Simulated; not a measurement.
Values are calculated unless marked as measured or tabulated.
All-electron atom: Og in [Rn] 5f14 6d10 7s2 7p6 (a chosen configuration; the ground configuration is not known).

Code: a radial shooting solver on a logarithmic mesh with Libxc functionals. Model: Dirac Kohn-Sham, LDA (Slater exchange, VWN5 correlation), spin-unpolarised, spherical densities, point nucleus.

Energy parts (hartree):
part                        energy
total                  -55169.5927
kinetic                 88685.7306
electron-nucleus      -162215.8818
Hartree                 19124.6424
exchange-correlation     -764.0839

Orbitals (lengths in bohr, moments of r in powers of bohr; r(max) is where P^2 peaks; r(90%) holds 90 % of the orbital's charge):
orbital  occ.  eigenvalue (hartree)  r(90%)    r(max)
1s1/2       2             -8257.133  0.0168  0.004356
2s1/2       2             -1727.596  0.0583   0.03060
2p1/2       2             -1673.294  0.0488   0.01909
2p3/2       4             -1124.167  0.0685   0.03248
3s1/2       2             -468.4437   0.143   0.08952
3p1/2       2             -445.1445   0.136   0.08119
3p3/2       4             -310.8489   0.173    0.1069
3d3/2       4             -280.2936   0.152   0.08038
3d5/2       6             -259.3914   0.161   0.08638
4s1/2       2             -137.8422   0.296    0.1992
4p1/2       2             -126.9326   0.294    0.1940
4p3/2       4             -87.95588   0.360    0.2407
4d3/2       4             -72.91084   0.355    0.2266
4d5/2       6             -67.12340   0.371    0.2380
4f5/2       6             -47.45654   0.350    0.1928
4f7/2       8             -45.72399   0.358    0.1976
5s1/2       2             -38.16889   0.569    0.3946
5p1/2       2             -33.29138   0.582    0.3978
5p3/2       4             -21.63869   0.707    0.4835
5d3/2       4             -15.12598   0.751    0.4952
5d5/2       6             -13.57684   0.786    0.5177
6s1/2       2              -8.19861    1.12    0.7641
6p1/2       2              -6.33416    1.19    0.7963
5f5/2       6              -5.75635   0.902    0.5421
5f7/2       8              -5.39661   0.923    0.5537
6p3/2       4              -3.54631    1.49    0.9835
6d3/2       4              -1.44017    1.83     1.119
6d5/2       6              -1.18374    1.96     1.181
7s1/2       2              -1.02869    2.55     1.611
7p1/2       2              -0.55010    3.03     1.805
7p3/2       4              -0.20851    4.44     2.460

The highest occupied level is 7p3/2 at -5.674 eV. Summed over all electrons, <r^2> = 98.58 bohr^2, which gives a Langevin (diamagnetic) susceptibility term of -78.1 x 10^-6 cm^3/mol. The density falls to 0.001 e/bohr^3 at r = 4.87 bohr.

Timing: the calculation behind this took 0.26 s of wall time on one thread (processor not recorded).
